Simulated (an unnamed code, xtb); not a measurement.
## CF2Si−: where a starting geometry ends

The starting geometry of this gas-phase doublet has its atoms placed at random.

```xyz
4

C    -0.7309    0.6513    0.2112
F     1.1443    0.7552    0.0027
F    -0.7312    1.7583   -0.0769
Si   -0.3498   -1.3987    0.2789
```

**Question.** Guess where an optimisation with r2SCAN-D4/def2-SVPD ends from this start.

**Answer.** It ends as a structure given below by its coordinates. Distances that change by over a tenth: C1–F3 (1.14 → 1.39 Å), C1–Si4 (2.09 → 1.78 Å). Contacts that close: C1–F2 (1.89 → 1.39 Å).

The energy falls by 3.48 eV over 7 steps:

```
step  E − E(last) (eV)
   1             3.482
   2             1.550
   3             0.847
   4             0.176
   5             0.005
   6             0.000
   7             0.000
```

Final geometry (Å):

```tsv
atom	x (Å)	y (Å)	z (Å)
C	-0.1633	0.4525	0.1027
F	1.1362	0.9412	0.0599
F	-0.9301	1.6003	-0.0530
Si	-0.7105	-1.2279	0.3064
```

From the same start GFN2-xTB reaches the same bonding as this run.

From so rough a start the end depends on the optimiser's path, so another program may land elsewhere. The end wasn't checked by frequencies. Open shells are spin-unrestricted. Run with the unnamed code, 2.6 min on 1 thread of AMD EPYC (Zen 3), on a shared host.
